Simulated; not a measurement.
Trend from Tl4+ to U4+: ionisation energy by Delta-SCF between NIST ground configurations, and size. All-electron calculation, scalar-relativistic Kohn-Sham, r2SCAN, spin-polarised, spherical densities, finite nucleus; open shells are filled with parallel spins first (spin-orbit coupling, left out, can overturn this in heavy ions); meta-GGA in the generalised Kohn-Sham scheme; Fermi nuclear charge, rms radius of each element as measured or else 0.836 A^(1/3) + 0.57 fm. Program: a radial shooting solver on a logarithmic mesh with Libxc functionals.

| species | configuration | IE (eV) | NIST (eV) | kind | -e(HOMO) (eV) | outermost | <r> outermost (bohr) |
|---|---|---|---|---|---|---|---|
| Tl4+ | [Xe] 4f14 5d9 | 66.947 | 62.6 | exp. | 59.327 (5d) | 5d | 1.29 |
| Pb4+ | [Xe] 4f14 5d10 | 69.992 | 68.8 | semi-emp. | 62.148 (5d) | 5d | 1.25 |
| Bi4+ | [Xe] 4f14 5d10 6s1 | 56.453 | 54.86 | exp. | 51.623 (6s) | 6s | 1.94 |
| Po4+ | [Hg] | 58.952 | 57 | theory | 53.966 (6s) | 6s | 1.88 |
| At4+ | [Hg] 6p1 | 47.097 | 50.390 | semi-emp. | 42.608 (6p) | 6p | 2.16 |
| Rn4+ | [Hg] 6p2 | 50.888 | 53 | theory | 45.964 (6p) | 6p | 2.08 |
| Fr4+ | [Hg] 6p3 | 54.305 | 50 | theory | 49.073 (6p) | 6p | 2.00 |
| Ra4+ | [Hg] 6p4 | 53.701 | 53 | theory | 48.816 (6p) | 6p | 1.94 |
| Ac4+ | [Hg] 6p5 | 57.626 | 55 | theory | 52.313 (6p) | 6p | 1.87 |
| Th4+ | [Rn] | 61.176 | 58 | theory | 55.551 (6p) | 6p | 1.81 |
| Pa4+ | [Rn] 5f1 | 45.013 | 44.3 | theory | 37.760 (5f) | 6p | 1.77 |
| U4+ | [Rn] 5f2 | 47.488 | 46 | theory | 40.022 (5f) | 6p | 1.73 |

Reference values: NIST Atomic Spectra Database (exp. = measured, semi-emp. = semi-empirical, theory = theoretical value adopted there). Open shells are spherical and high-spin; term and fine-structure splittings are not resolved. Spin-orbit splitting is averaged out at the scalar-relativistic level.

Cost: 24 timed runs behind this took 0.3 to 0.38 s of wall time each (median 0.34 s), on one thread (processor not recorded).
